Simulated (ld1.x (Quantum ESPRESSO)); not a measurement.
**Cutoff test, Ra, TM**

- Element: radium
- Generator: ld1.x (Quantum ESPRESSO) 7.5
- Type: norm-conserving Troullier–Martins (Kleinman–Bylander form)
- Functional: PBE
- Relativity: scalar-relativistic
- Frozen core: [Rn]
- Valence charge: 2
- Reference configuration: 6d0 7s2 7p0
- Partial waves: 7p (bound, empty): rc 4.20 bohr; 6d (bound, empty): rc 4.15 bohr; 7s (bound): rc 3.55 bohr
- Local potential: the s channel
- Core correction: none

The pseudo-atom Hamiltonian at the reference potential is diagonalised in spherical Bessel functions j_l(qr) that vanish at 20 bohr, with q² up to the cutoff. All-electron valence levels (Ry): 7p -0.0741, 6d -0.0964, 7s -0.2412.

Q: How do the lowest levels (Ry) of each channel move with the cutoff, and are there ghosts?

A:

```tsv
cutoff (Ry)	p #1	p #2	d #1	d #2	s #1	s #2	f #1	Σ f·Δε (mRy)
8	-0.0739	0.0524	-0.0963	0.0483	-0.2409	0.0016	0.0838	0.5
10	-0.0739	0.0524	-0.0964	0.0483	-0.2410	0.0015	0.0838	0.4
12	-0.0739	0.0524	-0.0964	0.0483	-0.2411	0.0015	0.0838	0.1
400	-0.0740	0.0524	-0.0964	0.0483	-0.2412	0.0015	0.0838	0.0
```

Result: no extra level below or beside the all-electron valence levels (p, d, s, f tested); 10 mRy is reached at 6 Ry and 1 mRy at 8 Ry.

The run behind this took 2.1 s of wall time on one thread (processor not recorded).
